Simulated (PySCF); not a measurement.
Members of one family of related compounds. Level of theory: TDDFT wB97X-D/def2-SVPD, vertical, gas phase, core orbitals frozen in the response in PySCF. Geometries: PBE0-D3(BJ)/def2-SVP; one conformer of each isolated species. Triplets are in the Tamm–Dancoff approximation. 'Strongest' means the level of largest summed f among the lowest 10 singlets; it needn't be the same kind of state in each.

Question: Rank by computed lowest singlet excitation energy, highest first.
A. `C=N[SiH](OC)OC`
B. `CO[SiH](C=O)OC`
C. `CO[SiH](OC)C1=CC=CO1`
D. `CO[SiH](OC)C1CC1`

Answer: D (7.61 eV), C (5.91 eV), A (4.17 eV), B (3.16 eV).

```tsv
SMILES	S1 (eV)	first f ≥ 0.01 (nm)	strongest (eV)	α (au)	T1 (eV)	HOMO (eV)	S1 mainly
CO[SiH](OC)C1CC1	7.61	157	8.69	90.3	7.41	-9.62	H→L (49%)
CO[SiH](OC)c1ccco1	5.91	210	5.91	104.2	3.94	-8.56	H→L (96%)
C=N[SiH](OC)OC	4.17	162	7.67	76.6	3.61	-9.13	H→L (97%)
CO[SiH](C=O)OC	3.16	186	7.99	71.8	2.51	-8.93	H→L (94%)
```

H and L stand for HOMO and LUMO.

- `CO[SiH](OC)C1CC1`: Löwdin shares by element: HOMO oxygen 28% or more, carbon 24% or more, silicon 12% (atoms not listed hold the other 36%); LUMO carbon 23% or more, silicon 17%, oxygen 8% or more, hydrogen 8% or more (atoms not listed hold the other 44%).
- `CO[SiH](OC)c1ccco1`: Löwdin shares by element: HOMO carbon 82% or more (atoms not listed hold the other 18%); LUMO carbon 50% or more, oxygen 15% or more (atoms not listed hold the other 35%).
- `C=N[SiH](OC)OC`: Löwdin shares by element: HOMO nitrogen 56%, carbon 17% or more, silicon 7%, hydrogen 7% or more; LUMO carbon 42% or more, nitrogen 33%, silicon 6%, hydrogen 6% or more.
- `CO[SiH](C=O)OC`: Löwdin shares by element: HOMO oxygen 45% or more, carbon 21% or more, silicon 10%, hydrogen 9% or more (atoms not listed hold the other 15%); LUMO carbon 41% or more, oxygen 33% or more, silicon 12%, hydrogen 6% or more.

Without π bonds the low states are Rydberg-like; a valence basis with one diffuse set may place them up to an eV too high.

Run times: 4 timed runs behind this (TDDFT wB97X-D/def2-SVPD; inputs of 15 to 20 atoms) took 96 s to 14 min of wall time each, on one thread of various Arm Neoverse processors. The hosts were shared with other jobs.
